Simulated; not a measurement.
Reactions of `S=C=[N][GeH3]`.

Computed with an electronic-structure code on PBE0-D4/def2-TZVP structures; ΔE is electronic, products minus reactants. CBS: MP2 limit from def2 TZ/QZ plus the TZ coupled-cluster correction, frozen cores. This one scheme is used for every species. For Br, Ge outer-core shells are correlated without core-valence functions, which leaves a few kJ/mol of doubt a bond. Scalar relativity is left out up to krypton. Each species was taken in one conformer, which may not be the lowest.

Task: Order these by ΔE at CCSD(T)/CBS, lowest first. (Best estimate.)
A. `S=C=[N][GeH3]` + `CN[SiH2][SiH3]` → `[SiH3][SiH2][NH][GeH3]` + `CN=C=S`
B. `S=C=[N][GeH3]` + `CCN` → `CC[NH][GeH3]` + `N=C=S`
C. `S=C=[N][GeH3]` + `C=NCC` → `C=N[CH2][GeH3]` + `CN=C=S`
D. `S=C=[N][GeH3]` + `C[SiH2]F` → `F[SiH2][GeH3]` + `CN=C=S`
E. `S=C=[N][GeH3]` + `C[Si](F)(F)F` → `F[Si](F)(F)[GeH3]` + `CN=C=S`
F. `S=C=[N][GeH3]` + `CC(Cl)Br` → `Cl[CH]([GeH3])Br` + `CN=C=S`

Result: A (+3.8 kcal/mol), B (+11.9 kcal/mol), C (+21.8 kcal/mol), F (+24.0 kcal/mol), D (+26.3 kcal/mol), E (+29.2 kcal/mol).

Largest T1 diagnostic: 0.019, for `N=C=S`.

Wall times of runs on species here: PBE0-D4/def2-TZVP vibrational analysis (14 runs), 20 s to 2.6 min each. They ran on 2 to 4 threads of various AMD EPYC and Arm Neoverse processors (where recorded), plus one NVIDIA H100 GPU for one of the runs. Some shared hosts and GPUs; development build.
